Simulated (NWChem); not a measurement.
```csv
,SMILES,formula,geometry optimised at
A,CC(F)F,C2H4F2,PBE0/def2-SVP
B,[SiH3][GeH],"GeSiH4, singlet",PBE0/def2-SVP
C,[SiH3][PbH],"PbSiH4, singlet",PBE0/def2-SVP
D,[SiH3][SiH],"Si2H4, singlet",PBE0/def2-SVP
```

Task: Rank by static isotropic polarisability, lowest first, as NWChem gives it at CAM-B3LYP/def2-SVPD; def2 core potentials past Kr.

Result: A (29.1 bohr³), D (66.4 bohr³), B (69.4 bohr³), C (86.0 bohr³)
